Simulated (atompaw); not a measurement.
## actinium: PAW (atompaw) pseudisation with LDA (PW92), scalar-relativistic reference atom.

atompaw 4.2.0.5 input, output lines left out:

```
Ac 89
LDA-PW scalarrelativistic loggrid 2001 logderivrange -5 5 251
7 7 6 4 0 0
7 1 0
6 2 1
0 0 0
c
c
c
c
c
v
v
c
c
c
c
v
v
c
c
c
v
c
3
3.00 2.50 2.90 1.80
n
n
y
0.3
n
y
0.05
n
bloechl sinc
4 0 troulliermartins
```

All-electron outer shells of the reference configuration (LDA (PW92), scalar-relativistic, ld1.x):

```json
{"shell": "5d", "level (eV)": "-80.18", "outermost node (bohr)": "0.45", "outermost maximum (bohr)": "0.86"}
{"shell": "6s", "level (eV)": "-40.83", "outermost node (bohr)": "0.83", "outermost maximum (bohr)": "1.45"}
{"shell": "6p", "level (eV)": "-20.25", "outermost node (bohr)": "0.95", "outermost maximum (bohr)": "1.75"}
{"shell": "7s", "level (eV)": "-4.09", "outermost node (bohr)": "1.90", "outermost maximum (bohr)": "3.71"}
{"shell": "6d", "level (eV)": "-2.37", "outermost node (bohr)": "1.17", "outermost maximum (bohr)": "2.65"}
{"shell": "7p", "level (eV)": "-1.25", "outermost node (bohr)": "2.40", "outermost maximum (bohr)": "5.27"}
```

Q: Does the generator finish with these settings?

A: Yes, a potential is produced.

Q: Estimate the cutoffs (Ry, on a coarse ladder) from which the occupation-weighted sum of valence levels, in a spherical-Bessel basis at the reference potential, stays within 10 and 1 mRy of its value at 400 Ry.

A: 21 Ry and 30 Ry.

Q: Does the potential have ghost states?

A: No extra level below or beside the all-electron valence levels (s, p, d, f tested).

Q: Is the overlap operator S = 1 + Σ q|β⟩⟨β| positive definite (Bessel basis up to 400 Ry)?

A: Barely: its lowest eigenvalue is 0.003 (d channel).

Time and hardware: the atompaw run behind this took 10 s on one thread (processor not recorded).
